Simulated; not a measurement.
Ionisation of the uranium ion U+, [Rn] 5f3 7s2, to [Rn] 5f4 as the strength of local exchange is varied. All-electron calculation, Dirac Kohn-Sham, Slater X-alpha exchange (alpha = 2/3 is LDA exchange), no correlation, spin-unpolarised, spherical densities, point nucleus; open shells fill j = l - 1/2 first. Program: a radial shooting solver on a logarithmic mesh with Libxc functionals.

| alpha | E(U+) (hartree) | exchange (hartree) | IE (eV) | -e of the level emptied (eV) | <r> of it (bohr) |
|---|---|---|---|---|---|
| 0.588 | -28005.3225 | -400.0363 | 12.266 | 8.677 (7s1/2) | 3.797 |
| 0.595 | -28010.0852 | -404.8686 | 12.229 | 8.719 (7s1/2) | 3.792 |
| 0.667 | -28059.1212 | -454.6667 | 11.820 | 9.153 (7s1/2) | 3.735 |
| 0.894 | -28214.2892 | -612.7983 | 10.220 | 10.603 (7s1/2) | 3.564 |
| 0.963 | -28261.6254 | -661.2041 | 9.649 | 11.066 (7s1/2) | 3.515 |
| 1.004 | -28289.7904 | -690.0417 | 9.292 | 11.345 (7s1/2) | 3.487 |

NIST Atomic Spectra Database: 11.6 +/- 0.4 eV (measured). The Delta-SCF value meets it near alpha = 0.70. Spin polarisation and multiplet splitting are left out, so open shells lie too high by an amount that depends on their filling.

Beside tabulated values, note that spin-unpolarised runs miss the spin-polarisation part of the exchange energy of open shells.

Cost: 12 timed runs behind this took 0.27 to 0.3 s of wall time each (median 0.29 s), on one thread (processor not recorded).
